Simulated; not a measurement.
Results of a calculation; reference values are marked as such.
Db II, 104 electrons, occupied as [Rn] 5f14 6d2 7s2. Level of theory: Dirac Kohn-Sham, Slater X-alpha with alpha = 1.016, spin-unpolarised, spherical densities, point nucleus; open shells are shared between the two j in proportion to 2j + 1 (a radial shooting solver on a logarithmic mesh with Libxc functionals).

Normalised radial functions P(r) = r R(r) (large component), r in bohr:

```
   r/bohr * 6p1/2, o 6p3/2 (the largest magnitude, 1.07, reaches the edge; | marks zero, & curves that meet)
0.0007584                             o*
 0.001036                             o*
 0.001416                             o*
 0.001934                             o*
 0.002642                             o *
 0.003609                             |o*
 0.004931                             |o *
 0.006736                             |o *
 0.009203                             | o *
  0.01257                             |  o *
  0.01718                             |   o *
  0.02346                             |    &
   0.0318                             |  * o
  0.04344                            *| o
  0.05935                       *   o |
  0.08108                     * o     |
   0.1108                       o  *  |
   0.1513                             |o     *
   0.2067                             |        o*
   0.2824                             *     o
   0.3859               *      o      |
   0.5271                o  *         |
   0.7202                             o           *
   0.9839                             |                  o       *
    1.333                             |                       *o
    1.822                             |           *     o
    2.489                             |   *   o
      3.4                             |*o
    4.645                             &
    6.345                             &
    8.669                             &
```

6p1/2: eigenvalue -70.373 eV, 4 radial nodes at r = 0.0408, 0.123, 0.282, 0.615 bohr, <r> = 1.19 bohr, 90 % of the charge inside 1.71 bohr. 6p3/2: eigenvalue -45.951 eV, 4 radial nodes at r = 0.0526, 0.146, 0.328, 0.716 bohr, <r> = 1.44 bohr, 90 % of the charge inside 2.08 bohr.

The run behind this took 0.23 s of wall time on one thread (processor not recorded).
